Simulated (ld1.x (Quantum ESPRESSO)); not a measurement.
Pseudopotential generation for Md: PAW, PBE, scalar-relativistic.

- Element: mendelevium (Md)
- Generator: ld1.x (Quantum ESPRESSO) 7.5
- Type: PAW
- Functional: PBE
- Relativity: scalar-relativistic
- Frozen core: [Xe] 4f14 5d10
- Valence charge: 23
- Reference configuration: 5f13 6s2 6p6 6d0.5 7s1.5 7p0
- Partial waves: 6s (bound): rcut 1.55, rcutus 1.60 bohr; 7s (bound): rcut 1.55, rcutus 1.60 bohr; 6p (bound): rcut 2.30, rcutus 2.55 bohr; 7p (bound, empty): rcut 2.30, rcutus 2.55 bohr; 6d (bound): rcut 3.25, rcutus 3.75 bohr; 6d channel at 3 Ry: rcut 3.25, rcutus 3.75 bohr; 5f (bound): rcut 1.15, rcutus 1.20 bohr; 5f channel at 0.7 Ry: rcut 1.15, rcutus 1.20 bohr
- Local potential: all-electron potential smoothed inside 1.15 bohr (lloc = -1)
- Core correction: Bessel-smoothed model core, default radius (core density twice the valence density)
- Augmentation charge: PSQ, inside the norm-conserving radii

All-electron outer shells of the reference configuration (PBE, scalar-relativistic, ld1.x):

```json
{"shell": "5p", "level (eV)": "-292.35", "outermost node (bohr)": "0.35", "outermost maximum (bohr)": "0.60"}
{"shell": "5d", "level (eV)": "-141.67", "outermost node (bohr)": "0.37", "outermost maximum (bohr)": "0.67"}
{"shell": "6s", "level (eV)": "-62.17", "outermost node (bohr)": "0.65", "outermost maximum (bohr)": "1.12"}
{"shell": "6p", "level (eV)": "-25.42", "outermost node (bohr)": "0.75", "outermost maximum (bohr)": "1.38"}
{"shell": "5f", "level (eV)": "-5.55", "outermost node (bohr)": "0.36", "outermost maximum (bohr)": "0.81"}
{"shell": "7s", "level (eV)": "-4.25", "outermost node (bohr)": "1.47", "outermost maximum (bohr)": "3.15"}
{"shell": "7p", "level (eV)": "-0.98", "outermost node (bohr)": "1.97", "outermost maximum (bohr)": "5.07"}
{"shell": "6d", "level (eV)": "-0.55", "outermost node (bohr)": "0.89", "outermost maximum (bohr)": "2.45"}
```

**Question.** Does the generator finish with these settings?

**Answer.** Yes, a potential is produced and its reference levels are reproduced.

**Question.** What does a ghost test show?

**Answer.** Ghost state, extra bound levels that the all-electron valence spectrum of the same l lacks: s at -314.7 eV (p not tested). A true bound ghost makes a file unfit for plane-wave use. The logarithmic derivative shows an extra or strongly shifted pseudo pole above the reference energy (d near 1.83 Ry).

**Question.** Is the overlap operator S = 1 + Σ q|β⟩⟨β| positive definite (Bessel basis up to 400 Ry)?

**Answer.** No: its lowest eigenvalue is -0.455, in the p channel, so the generalised eigenproblem breaks down once the basis is large enough.

Its largest configuration-test error is -197 meV (5f12 6s2 6p6 6d0 7s0 7p0). Test run stopped at test 7 of 7 (negative rho).

Its overlap operator is not positive definite in a basis up to 400 Ry (lowest eigenvalue p -0.46), so the file is unfit for use: the generalised eigenproblem breaks down once the basis is large enough, and its test numbers describe a broken file.

Cost: the calculation behind this needed 6.2 s of wall time on one thread (processor not recorded).
